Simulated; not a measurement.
Results of a calculation; reference values are marked as such.
All-electron atom: the lutetium ion Lu4+ in [Xe] 4f12.5 5d0.5 (fractional occupations, a model configuration).

Level of theory: Dirac Kohn-Sham, PBEsol, spin-unpolarised, spherical densities, finite nucleus; open shells are shared between the two j in proportion to 2j + 1; Fermi nuclear charge, rms radius 5.37 fm (a radial shooting solver on a logarithmic mesh with Libxc functionals).

Energy parts (eV):
part                      energy
total                 -396501.13
kinetic                441820.91
electron-nucleus      -982521.63
Hartree                152247.15
exchange-correlation    -8047.57

Orbitals (lengths in bohr, moments of r in powers of bohr; r(max) is where P^2 peaks):
orbital     occ.  eigenvalue (eV)   r(max)  small-component weight
1s1/2          2        -63172.45  0.01214                7.11e-02
2s1/2          2        -10792.56  0.06952                1.60e-02
2p1/2          2        -10306.10  0.05193                1.61e-02
2p3/2          4        -9189.391  0.05846                1.46e-02
3s1/2          2        -2488.426   0.1961                5.21e-03
3p1/2          2        -2272.728   0.1839                5.16e-03
3p3/2          4        -2034.614   0.1974                4.75e-03
3d3/2          4        -1667.456   0.1552                4.63e-03
3d5/2          6        -1615.463   0.1589                4.51e-03
4s1/2          2        -538.4231   0.4464                1.70e-03
4p1/2          2        -450.4863   0.4471                1.61e-03
4p3/2          4        -395.9268   0.4758                1.46e-03
4d3/2          4        -251.0249   0.4750                1.27e-03
4d5/2          6        -241.0086   0.4842                1.23e-03
5s1/2          2        -107.8720    1.028                3.75e-04
5p1/2          2         -82.2327    1.106                3.09e-04
5p3/2          4         -74.2725    1.185                2.71e-04
4f5/2    5.35714         -62.6607   0.4606                8.28e-04
4f7/2    7.14286         -61.0095   0.4657                8.10e-04
5d3/2        0.2         -40.1997    1.492                1.53e-04
5d5/2        0.3         -39.3604    1.524                1.48e-04

The highest occupied level is 5d5/2 at -39.360 eV. The density falls to 0.001 e/bohr^3 at r = 3.01 bohr. The electron density at the nucleus is 1.11e+06 e/bohr^3. Summed over all electrons, <r^2> = 30.04 bohr^2, which gives a Langevin (diamagnetic) susceptibility term of -23.8 x 10^-6 cm^3/mol.

Run time: the run behind this took 0.15 s of wall time on one thread (processor not recorded).
